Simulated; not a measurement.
Neutral thorium, 90 electrons, occupied as [Rn] 6d2 7s1 7p1 (not the ground configuration). All-electron calculation, scalar-relativistic Kohn-Sham, SCAN, spin-unpolarised, spherical densities, finite nucleus; meta-GGA in the generalised Kohn-Sham scheme; Fermi nuclear charge, rms radius 5.7848 fm. Program: a radial shooting solver on a logarithmic mesh with Libxc functionals.

Normalised radial functions P(r) = r R(r), r in bohr:

r,6s,6p
0.001509,0.0785,0.0038
0.002095,0.0939,0.0063
0.002908,0.1090,0.0107
0.00407,0.1211,0.0180
0.005649,0.1248,0.0294
0.007842,0.1134,0.0471
0.01089,0.0784,0.0726
0.01523,0.0122,0.1063
0.02115,-0.0768,0.1404
0.02936,-0.1616,0.1588
0.04108,-0.1838,0.1310
0.05703,-0.0811,0.0312
0.07917,0.1271,-0.1223
0.1099,0.2654,-0.2192
0.1538,0.0987,-0.1037
0.2135,-0.2720,0.1861
0.2963,-0.3168,0.2993
0.4114,0.1860,-0.0277
0.5757,0.5466,-0.4411
0.7991,0.0531,-0.2752
1.109,-0.7575,0.3972
1.54,-0.9522,0.8488
2.155,-0.5515,0.7224
2.992,-0.1670,0.3431
4.153,-0.0244,0.0915
5.811,-0.0016,0.0131
8.067,0.0000,0.0008
11.2,0.0000,0.0000
15.55,0.0000,0.0000

6s: eigenvalue -48.110 eV, 5 radial nodes at r = 0.0160, 0.0655, 0.168, 0.372, 0.816 bohr, <r> = 1.54 bohr, 90 % of the charge inside 2.19 bohr. 6p: eigenvalue -25.274 eV, 4 radial nodes at r = 0.0613, 0.174, 0.404, 0.926 bohr, <r> = 1.87 bohr, 90 % of the charge inside 2.70 bohr.

The calculation behind this took 0.2 s of wall time on one thread (processor not recorded).
